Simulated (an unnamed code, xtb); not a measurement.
# C4H7NOSi: which of two isomers lies lower

Structure a is `Nc1ccc([SiH3])o1`, a singlet and structure b is `Nc1cc([SiH3])co1`, a singlet. Both are isolated molecules in the gas phase, relaxed with r2SCAN-D4/def2-SVP; the shapes shown needn't be the lowest conformers.

a (Å):

```xyz
14

C    -2.2856   -0.1308   -2.1506
C    -0.9799   -0.2891   -1.7338
C    -1.0536   -1.1239   -0.5784
C    -2.3758   -1.4296   -0.3543
N    -2.8709    0.6042   -3.1516
O    -3.1307   -0.8007   -1.3459
Si   -3.2511   -2.4481    0.9221
H    -3.7794    0.2597   -3.4461
H    -2.2596    0.8224   -3.9297
H    -0.0932    0.1418   -2.1942
H    -0.2154   -1.4684    0.0274
H    -2.1985   -2.9949    1.8282
H    -4.2223   -1.6399    1.7228
H    -4.0146   -3.5809    0.3116
```

b (Å):

```xyz
14

C    -3.2871   -0.8814   -2.2188
C    -2.8512   -0.2645   -1.0711
C    -1.9259   -1.1849   -0.4477
C    -1.8794   -2.2745   -1.2761
N    -4.2147   -0.5589   -3.1839
O    -2.7070   -2.0975   -2.3554
Si   -0.9679   -0.9876    1.1330
H    -4.0172   -0.9644   -4.0944
H    -4.4146    0.4332   -3.2440
H    -3.1521    0.7182   -0.7122
H    -0.1334   -2.2079    1.3483
H    -1.8796   -0.8112    2.3052
H    -0.0711    0.2083    1.0795
H    -1.3343   -3.2148   -1.2559
```

Quicker runs give these differences E(b) − E(a): GFN2-xTB +2.12 kcal/mol; HF/STO-3G +0.61 kcal/mol (at GFN2-xTB geometries); r2SCAN-D4/def2-SVP//GFN2-xTB +1.48 kcal/mol.

**Question.** Estimate E(b) − E(a) at the level CCSD(T)/def2-SVP + ΔMP2/def2-TZVPP.

**Answer.** Too close to call at this level: CCSD(T)/def2-SVP + ΔMP2/def2-TZVPP gives E(b) − E(a) = −0.23 kcal/mol.

Level by level:

```csv
level,geometry,E(b) − E(a) (kcal/mol),departure from the last row (kcal/mol),"job, with rough time for the two"
GFN2-xTB,GFN2-xTB,+2.12,+2.35,optimisation
HF/STO-3G,GFN2-xTB,+0.61,+0.84,"single point, 1.5 s"
r2SCAN-D4/def2-SVP//GFN2-xTB,GFN2-xTB,+1.48,+1.71,"single point, 12 s"
r2SCAN-D4/def2-SVP,r2SCAN-D4/def2-SVP,+0.51,+0.74,"optimisation, 3.5 min"
HF/def2-SVP,r2SCAN-D4/def2-SVP,+0.27,+0.50,part of the CCSD(T) run
MP2/def2-SVP,r2SCAN-D4/def2-SVP,−0.57,−0.34,part of the CCSD(T) run
CCSD(T)/def2-SVP,r2SCAN-D4/def2-SVP,−0.41,−0.18,single point
CCSD(T)/def2-SVP + ΔMP2/def2-TZVPP,r2SCAN-D4/def2-SVP,−0.23,,"single point, 3.9 min"
```

As drawn, both hold the same kinds of bond in the same numbers.

The largest departure from CCSD(T)/def2-SVP + ΔMP2/def2-TZVPP is that of GFN2-xTB, 2.35 kcal/mol. The last row adds to CCSD(T) the change of the MP2 difference between the two basis sets, here +0.18 kcal/mol.

With thermal terms from frequencies at re-optimised GFN2-xTB minima (ideal gas, soft modes damped towards free rotors, one conformer each, 298.15 K, 1 atm): on the last row, ΔE + ΔZPE = −0.27, ΔH = −0.27, ΔG = −0.24 kcal/mol.

The correlated steps freeze 11 core orbitals. Programs: unnamed code, xtb 6.7.1; the last row on 2 threads of AMD EPYC (Zen 3) on a shared host.
